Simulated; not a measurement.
Ru I, configuration [Kr] 4d6 5s1 6s1 (not the ground configuration).

All-electron calculation, Dirac Kohn-Sham, PBE, spin-unpolarised, spherical densities, point nucleus; open shells are shared between the two j in proportion to 2j + 1. Program: a radial shooting solver on a logarithmic mesh with Libxc functionals.

Energy parts (eV):
part                       energy
total                 -123301.870
kinetic                128313.927
electron-nucleus      -297970.296
Hartree                 49983.238
exchange-correlation    -3628.739

Orbitals (lengths in bohr, moments of r in powers of bohr; <r^-3> diverges for s and p1/2; r(max) is where P^2 peaks; r(90%) holds 90 % of the orbital's charge):
orbital,occ.,eigenvalue (eV),<r^4>,<r^-3>,r(max),r(90%)
1s1/2,2,-21933.88,5.908e-06,-,0.02171,0.0599
2s1/2,2,-3159.686,0.001074,-,0.1230,0.225
2p1/2,2,-2920.095,0.0007079,-,0.09548,0.202
2p3/2,4,-2789.173,0.0008016,2801,0.09947,0.209
3s1/2,2,-562.9040,0.05312,-,0.3618,0.594
3p1/2,2,-469.9754,0.05396,-,0.3486,0.598
3p3/2,4,-447.7607,0.05973,482.3,0.3581,0.613
3d3/2,4,-283.3402,0.05848,72.04,0.2995,0.608
3d5/2,6,-279.0121,0.06041,68.35,0.3023,0.613
4s1/2,2,-83.9515,2.066,-,0.9140,1.48
4p1/2,2,-56.2230,3.055,-,0.9649,1.63
4p3/2,4,-52.8055,3.413,74.25,0.9894,1.68
4d3/2,2.4,-12.0818,17.49,6.174,1.189,2.49
4d5/2,3.6,-11.7221,18.44,5.794,1.200,2.52
5s1/2,1,-8.3425,164.0,-,2.533,4.40
5p1/2,0,-3.9060,586.4,-,3.142,6.08
5p3/2,0,-3.6882,676.6,4.693,3.242,6.31
5d3/2,0,-0.5753,17820,0.07062,8.551,14.3
5d5/2,0,-0.5713,18040,0.06825,8.575,14.4
6s1/2,1,-1.4639,9850,-,7.941,12.3

The highest occupied level is 6s1/2 at -1.464 eV. The configuration is held as typed, so some empty levels lie below it. The density falls to 0.001 e/bohr^3 at r = 4.17 bohr.

Cost: the calculation behind this needed 0.18 s of wall time on one thread (processor not recorded).
